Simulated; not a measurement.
Mulliken charges of `[AlH2][O]C[SeH]` from r2SCAN/def2-TZVPP (PBE0-D4/def2-TZVP geometry).

```tsv
atom	x (Å)	y (Å)	z (Å)	charge (e)
Al1	-0.076	1.231	-0.756	0.506
O2	-0.376	-0.495	-1.030	-0.415
C3	0.180	-1.211	-0.031	0.112
Se4	0.549	0.046	1.548	-0.081
H5	1.308	1.791	-1.295	-0.192
H6	-1.361	2.136	-0.567	-0.182
H7	-0.463	-1.998	0.370	0.089
H8	1.180	-1.609	-0.244	0.082
H9	-0.853	0.062	1.987	0.080
```

**Question.** By hand: the dipole of these point charges (1 e Å = 4.8032 D).

**Answer.** Σ q r = (0.077, -0.348, 0.440) e Å, of length 0.566 e Å = 2.72 D.

**Question.** How does the dipole of the full density compare? (Best estimate.)

**Answer.** The calculation gave: (0.029, -0.363, 0.402) e Å, 2.61 D; the point charges give 1.04 times that, at 6° from its direction.

Point charges leave out the atoms' own dipoles, such as those of lone pairs, and Mulliken's split depends on the basis, so the close match here is no proof of good charges.

Wall times of runs on this molecule (9 atoms): PBE0-D4/def2-TZVPP single point, 2.7 s; PBE0-D4/def2-TZVP relaxation, 31 s; PBE0-D4/def2-TZVP vibrational analysis, 2 min. They ran on 4 threads of Intel Xeon Platinum 8259CL. The hosts were shared with other jobs. The program was a development build.
